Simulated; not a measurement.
Values are calculated unless marked as measured or tabulated.
All-electron atom: neutral europium in [Xe] 4f7 6s2. Level of theory: Dirac Kohn-Sham, LDA (Slater exchange, VWN5 correlation), spin-unpolarised, spherical densities, finite nucleus; open shells are shared between the two j in proportion to 2j + 1; Fermi nuclear charge, rms radius 5.1115 fm (a radial shooting solver on a logarithmic mesh with Libxc functionals).

X-ray form factor f0, the Fourier transform of the density (f0(0) = 63):

| sin(theta)/lambda (1/angstrom) | f0 (electrons) |
|---|---|
| 0.05 | 61.627 |
| 0.1 | 58.579 |
| 0.15 | 55.170 |
| 0.2 | 51.732 |
| 0.25 | 48.331 |
| 0.3 | 45.081 |
| 0.4 | 39.362 |
| 0.5 | 34.707 |
| 0.6 | 30.851 |
| 0.8 | 24.811 |
| 1 | 20.604 |
| 1.25 | 17.260 |
| 1.5 | 15.010 |
| 2 | 11.338 |

Time and hardware: the run behind this needed 0.13 s (wall time) on one thread (processor not recorded).
